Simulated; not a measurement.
Reaction (redistribution): `FC(Cl)[TeH]` + `BC([SiH3])Cl` → `[SiH3]C(Cl)[TeH]` + `BC(F)Cl`

Gas-phase electronic energies from the program, PBE0-D4/def2-TZVP geometries. CCSD(T)/CBS is the MP2 limit (def2-TZVPP, def2-QZVPP) plus CCSD(T) − MP2 in def2-TZVPP, frozen cores. Functionals use def2-TZVPP. Elements past krypton have def2 core potentials. For Te outer-core shells are correlated without core-valence functions, which leaves a few kJ/mol of doubt a bond. Close contacts that the SMILES don't draw, and that count in the energies: Cl···B 2.15 Å in `BC(F)Cl`.

```json
{"level": "PBE", "ΔE (kJ/mol)": "-15.3"}
{"level": "PBE0", "ΔE (kJ/mol)": "-12.2"}
{"level": "MP2/def2-TZVPP", "ΔE (kJ/mol)": "-17.7"}
{"level": "HF/def2-QZVPP", "ΔE (kJ/mol)": "8.8"}
```

**Question.** What does CCSD(T)/CBS give? (An estimate is asked.)

**Answer.** Computed: -12.6 kJ/mol. The listed levels differ from it by -2.7, 0.4, -5.1, 21.4 kJ/mol.

Largest T1 diagnostic among the species: 0.012.

In def2-TZVPP, CCSD(T) changes the Hartree–Fock value by −21.7 kJ/mol (the triples alone add −4.9 kJ/mol) and MP2 changes it by −26.3 kJ/mol. The D4 term adds −3.2 kJ/mol with B3LYP and −1.7 kJ/mol with PBE0; it sums over pairs of atoms, weighted by their polarisabilities, and B3LYP, whose exchange is more repulsive, gets the larger term.

B3LYP here is the variant with VWN-RPA as its local correlation; programs differ in this.

CCSD(T)/CBS has its own doubt, a few kJ/mol and more with outer-core shells, so smaller differences from it don't rank the levels.

Wall-clock times of runs on species here (6 to 10 atoms): PBE0-D4/def2-TZVPP single point (4 runs), 2.3 to 7.5 s each on 2 to 4 threads; MP2/def2-QZVPP single point (4 runs), 13 to 49 s each on 2 to 4 threads; PBE0-D4/def2-TZVP vibrational analysis (3 runs), 77 s to 4.4 min each on 2 threads; CCSD(T)/def2-TZVPP single point (4 runs), 43 s to 2.7 min each on 2 to 4 threads. They ran on Arm Neoverse V1 or Intel Xeon Platinum 8259CL. The hosts were shared with other jobs. The program was a development build.
